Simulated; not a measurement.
Q: All-electron calculation, scalar-relativistic Kohn-Sham, LDA (Slater exchange, Perdew-Wang correlation), spin-polarised, spherical densities, finite nucleus; open shells are filled with parallel spins first (spin-orbit coupling, left out, can overturn this in heavy ions); Fermi nuclear charge, rms radius of each element as measured or else 0.836 A^(1/3) + 0.57 fm. Program: a radial shooting solver on a logarithmic mesh with Libxc functionals. Response by self-consistent Sternheimer equations with the Hartree and adiabatic LDA kernel, the relativistic mass of each level held fixed and spin-orbit coupling left out. For heavy and open-shell atoms this level of theory can miss by tens of per cent. Estimate the static dipole polarisabilities of Rn+ ([Hg] 6p5) and Er3+ ([Xe] 4f11) and the C6 coefficients of the three pairs.

A: alpha = 22.45 and 5.023 bohr^3; C6 = 229.6 (Rn+-Rn+), 72.09 (Rn+-Er3+), 25.98 (Er3+-Er3+) hartree bohr^6.

Time and hardware: of two timed runs behind this, the shorter took 1.2 s of wall time and the longer 1.6 s, on one thread (processor not recorded).
